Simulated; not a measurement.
`Cl[BH][ZnH]` + `OC(F)F` → `FC(F)[O][ZnH]` + `BCl` at 298.15 K and 1 bar (cleavage of the Zn–B bond).

Isolated molecules relaxed with PBE0-D4/def2-TZVP; ΔE leaves out vibrations. CCSD(T)/CBS is the MP2 limit (def2-TZVPP, def2-QZVPP) plus CCSD(T) − MP2 in def2-TZVPP, frozen cores. This one scheme is used for every species. Scalar relativity is left out up to krypton. One conformer a species, not always the lowest.

| species | CCSD(T)/CBS energy (Eh) | H − E (kJ/mol) | S (J/(mol·K)) |
| --- | --- | --- | --- |
| `Cl[BH][ZnH]` | -2264.14522 | 65.1 | 298.9 |
| `OC(F)F` | -314.01610 | 111.3 | 274.1 |
| `FC(F)[O][ZnH]` | -2092.41029 | 105.0 | 342.8 |
| `BCl` | -485.78909 | 65.8 | 234.3 |

H − E and S are ideal-gas, rigid-rotor, harmonic terms from PBE0-D4/def2-TZVP, for one conformer and one mirror image of each species. 1 Eh = 2625.50 kJ/mol, R = 8.31446 J/(mol·K).

**Question.** By hand: ΔE, ΔH, ΔS and ΔG.

**Answer.** ΔE = (-2092.41029) + (-485.78909) − (-2264.14522) − (-314.01610) = -0.03806 Eh = -99.9 kJ/mol. Δ(H − E) = 105.0 + 65.8 − 65.1 − 111.3 = -5.6, so ΔH = -105.5 kJ/mol. ΔS = 342.8 + 234.3 − 298.9 − 274.1 = 4.1 J/(mol·K). ΔG = -105.5 − 298.15 × (4.1)/1000 = -106.7 kJ/mol.

**Question.** By hand: the equilibrium constant, and the temperature at which ΔG would vanish if ΔH and ΔS stayed fixed.

**Answer.** log₁₀ K = −ΔG/(RT ln 10) = 18.7. ΔH and −TΔS have one sign here, so there is no such temperature. One of them is within its doubt of zero, so this could turn.

The number of gas molecules stays the same, so ΔS is small and ΔH decides. A doubt of 5 kJ/mol in ΔE shifts log₁₀ K by 0.9 here. Other conformers and mirror images would add mixing entropy, several J/(mol·K) or more a flexible species. Modes under 60 cm⁻¹, often nearly free rotors, make the harmonic entropy too high. These are equilibria of isolated gas molecules and say nothing of rates. Largest T1 diagnostic: 0.015 (customary marks: 0.02 for closed shells, 0.045 for open ones).

Wall-clock times of runs on species here (4 to 7 atoms): PBE0-D4/def2-TZVPP single point (4 runs), 0.55 to 4.7 s each on 2 to 4 threads; CCSD(T)/def2-QZVPP single point, 6.5 s on 2 threads; MP2/def2-QZVPP single point, 7.5 s on 2 threads; CCSD(T)/def2-TZVPP single point (2 runs), 1.1 to 18 s each on 2 threads; PBE0-D4/def2-TZVP relaxation (4 runs), 3.1 to 49 s each on 2 to 4 threads; PBE0-D4/def2-TZVP vibrational analysis (4 runs), 3.1 s to 2.5 min each on 2 to 4 threads. They ran on Arm Neoverse N1 or Arm Neoverse V1 (where recorded). Some hosts were shared with other jobs. The program was a development build.
